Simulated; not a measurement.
A set of 12 reactions (ligand exchange), with CCSD(T)/CBS values in kJ/mol:

```json
{"reaction": "`[F][GaH2]` + `B1CN1` → `[GaH2][N]1BC1` + H–F", "ΔE": "23.2"}
{"reaction": "`[SiH3][SiH]1[O][AlH]1` + `O[Si]F` → `F[Si]O[SiH3]` + `[O]1[AlH][SiH2]1`", "ΔE": "-92.2"}
{"reaction": "`N[SiH]([AlH2])[SiH3]` + `N[Si]1(Cl)CO1` → `[AlH2][NH][Si]1(Cl)CO1` + `N[SiH2][SiH3]`", "ΔE": "-112.5"}
{"reaction": "`CBO[SiH](N)F` + `O[SiH2]F` → `CBO[SiH2]F` + `N[SiH](O)F`", "ΔE": "0.1"}
{"reaction": "`BBBr` + `BO` → `BOB` + `BBr`", "ΔE": "-114.6"}
{"reaction": "`[SiH3][BH][AlH][SiH3]` + `CO[Si](O)(O)O` → `CO[Si](O)(O)O[SiH3]` + `[BH2][AlH][SiH3]`", "ΔE": "-115.1"}
{"reaction": "`B[O][Al]([OH])[F]` + HBr → `[OH][Al]([F])[Br]` + `BO`", "ΔE": "-29.5"}
{"reaction": "`O[SiH2][AlH2]` + CH₃NH₂ → `CN[SiH2][AlH2]` + H₂O", "ΔE": "40.0"}
{"reaction": "`NCC[SiH2]F` + `N[SiH2]S` → `N[SiH2]S[SiH2]F` + `CCN`", "ΔE": "-77.3"}
{"reaction": "`[CH3][Ta]([CH3])(=[O])[OH]` + H–F → `[CH3][Ta]([CH3])(=[O])[F]` + H₂O", "ΔE": "-46.8"}
{"reaction": "`[SiH3]OCS[SiH3]` + `CO[SiH](O)Cl` → `CO[SiH](Cl)O[SiH3]` + `[SiH3]OCS`", "ΔE": "-47.9"}
{"reaction": "`N[SiH2][AlH][SeH]` + `[AlH2][SH]` → `N[SiH2][S][AlH2]` + `[AlH2][SeH]`", "ΔE": "-80.9"}
```

Calculated with an electronic-structure code (gas phase, PBE0-D4/def2-TZVP geometries, no zero-point term in ΔE). CCSD(T)/CBS is the MP2 limit (def2-TZVPP, def2-QZVPP) plus CCSD(T) − MP2 in def2-TZVPP, frozen cores. This one scheme is used for every species. DFT in def2-TZVPP. B3LYP here is the variant with VWN-RPA as its local correlation; programs differ in this. Elements past krypton have def2 core potentials. For Br, Ga, Se, Ta outer-core shells are correlated without core-valence functions, which leaves a few kJ/mol of doubt a bond. Scalar relativity is left out up to krypton. Each species was taken in one conformer, which may not be the lowest.

Task: Give the mean, mean absolute and largest difference (level minus CCSD(T)/CBS, kJ/mol) for: PBE-D4, r2SCAN-D4, PBE0-D4, B2PLYP, r2SCAN, B3LYP, HF/def2-TZVPP, SCS-MP2/def2-TZVPP, CCSD/def2-TZVPP, CCSD(T)/def2-TZVPP, HF/def2-QZVPP, MP2/def2-QZVPP, SCS-MP2/def2-QZVPP, CCSD/CBS(def2). (An estimate is asked.)

Result: The calculation gave: 
| level | mean | mean absolute | largest |
| --- | --- | --- | --- |
| PBE-D4 | 9.8 | 13.2 | 26.9 |
| r2SCAN-D4 | 3.6 | 5.8 | 13.7 |
| PBE0-D4 | 6.4 | 8.8 | 18.1 |
| B2PLYP | 0.3 | 4.5 | 13.1 |
| r2SCAN | 3.8 | 6.1 | 15.1 |
| B3LYP | 3.2 | 5.8 | 20.6 |
| HF/def2-TZVPP | -6.3 | 14.1 | -30.5 |
| SCS-MP2/def2-TZVPP | -3.5 | 6.0 | -13.1 |
| CCSD/def2-TZVPP | 0.1 | 3.6 | -6.3 |
| CCSD(T)/def2-TZVPP | 0.7 | 1.7 | 3.5 |
| HF/def2-QZVPP | -6.9 | 15.4 | -33.1 |
| MP2/def2-QZVPP | -3.8 | 4.5 | -10.8 |
| SCS-MP2/def2-QZVPP | -4.0 | 5.8 | -13.2 |
| CCSD/CBS(def2) | -0.6 | 2.1 | -4.4 |

The largest T1 diagnostic in the set is 0.020, for `[CH3][Ta]([CH3])(=[O])[F]` (customary mark 0.02).

CCSD(T)/CBS is a level of theory with its own doubt, and the functionals carry their triple-zeta basis error, so these figures describe this set and don't rank the functionals.

Wall-clock times of runs on species here (2 to 15 atoms): PBE-D4/def2-TZVPP single point (45 runs), 0.2 to 11 s each on 2 to 4 threads, plus one NVIDIA H100 GPU for 3 of the runs; PBE0-D4/def2-TZVPP single point (45 runs), 0.15 to 11 s each on 2 to 4 threads, plus one NVIDIA H100 GPU for 3 of the runs; CCSD(T)/def2-QZVPP single point (13 runs), 0.75 s to 8.6 min each on 2 to 4 threads, plus one NVIDIA H100 GPU for 5 of the runs; MP2/def2-QZVPP single point (32 runs), 3.5 to 37 s each on 2 to 4 threads, plus one NVIDIA H100 GPU for 4 of the runs; PBE0-D4/def2-TZVP relaxation (45 runs), 0.76 s to 3.4 min each on 2 to 4 threads, plus one NVIDIA H100 GPU for 4 of the runs; PBE0-D4/def2-TZVP vibrational analysis (32 runs), 0.8 s to 3.6 min each on 2 to 4 threads. They ran on various AMD EPYC, Arm Neoverse and Intel Xeon processors (where recorded). Some hosts and some GPUs were shared, and the program was a development build.
